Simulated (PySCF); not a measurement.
This PySCF input asks for the NMR shieldings of SMILES C=C1[SiH2]C[Si@@H]1Br, C$_{3}$H$_{7}$BrSi$_{2}$; the geometry comes from GFN2-xTB.

```python
import basis_set_exchange as bse
import numpy as np
from pyscf import gto, dft
from pyscf.prop import nmr

atoms = """
C     2.093064   -0.760075   -0.117860
C     0.838739   -0.343397   -0.051123
Si   -0.785797   -0.941595   -0.857760
C    -1.639235    0.420635    0.203446
Si    0.012130    1.067355    0.910041
Br    0.535514    3.062222    0.050267
H     2.385779   -1.600136   -0.731651
H     2.895773   -0.286400    0.430591
H    -1.164177   -2.308493   -0.501336
H    -0.861174   -0.712839   -2.298838
H    -2.213734    1.151447   -0.360997
H    -2.308979    0.026645    0.963916
H     0.207708    1.225116    2.343575
"""
names = dict.fromkeys(["C", "Si", "Br", "H"], "pcSseg-1")
basis = {el: gto.basis.parse(bse.get_basis(n, elements=[el], fmt="nwchem")) for el, n in names.items()}
mol = gto.M(atom=atoms, basis=basis, charge=0, verbose=0)
mf = dft.RKS(mol, xc="PBE0")
mf.grids.level = 2
mf.grids.alignment = dft.numint.BLKSIZE   # the property module wants whole blocks of grid points
mf.conv_tol = 1e-9
mf.kernel()

calc = nmr.RKS(mf)   # GIAO
C = mf.mo_coeff
Co = C[:, mf.mo_occ > 0]
resp = mf.gen_response(singlet=True, hermi=2)
def vind(x):   # induced exchange potential for any number of trial vectors
    d = np.einsum("pi,xij,qj->xpq", C, 2 * x.reshape(-1, C.shape[1], Co.shape[1]), Co, optimize=True)
    return np.einsum("xpq,pi,qj->xij", resp(d - d.transpose(0, 2, 1)), C, Co, optimize=True).ravel()
mo1, _ = nmr.rhf.solve_mo1(calc, with_cphf=vind)
sigma = calc.kernel(mo1)
for i, s in enumerate(sigma):   # ppm
    w = np.linalg.eigvalsh((s + s.T) / 2)
    print("%2d %-2s iso %8.1f  s11 %8.1f  s22 %8.1f  s33 %8.1f" % (i, mol.atom_pure_symbol(i), w.mean(), *w))
```

**Question.** What does it print?

**Answer.** 
```
 0 C  iso     29.2  s11    -88.5  s22     18.3  s33    157.9
 1 C  iso     20.8  s11    -68.1  s22      1.1  s33    129.4
 2 Si iso    395.0  s11    365.8  s22    373.4  s33    445.8
 3 C  iso    183.3  s11    165.7  s22    182.1  s33    202.1
 4 Si iso    340.7  s11    290.3  s22    340.9  s33    390.8
 5 Br iso   2583.0  s11   2366.1  s22   2600.7  s33   2782.0
 6 H  iso     24.9  s11     21.5  s22     24.2  s33     29.0
 7 H  iso     24.8  s11     20.6  s22     24.1  s33     29.6
 8 H  iso     26.8  s11     23.6  s22     24.7  s33     32.1
 9 H  iso     26.7  s11     24.1  s22     24.3  s33     31.6
10 H  iso     30.9  s11     26.3  s22     29.3  s33     37.0
11 H  iso     30.7  s11     26.4  s22     27.8  s33     38.1
12 H  iso     25.6  s11     21.3  s22     24.0  s33     31.4
```

These numbers come from an equivalent density-fitted implementation of the same equations, which agrees with the script to about 0.01 ppm for H and up to a few tenths of a ppm for heavy atoms, so last digits may differ.

Relativistic effects, spin–orbit coupling among them, are left out; they matter for Br and for the light atoms bonded to it.

Size and cost of the density-fitted run: 175 basis functions, 27 s wall time on 1 thread of an Arm Neoverse V2, shared host; peak memory 0.85 GiB.
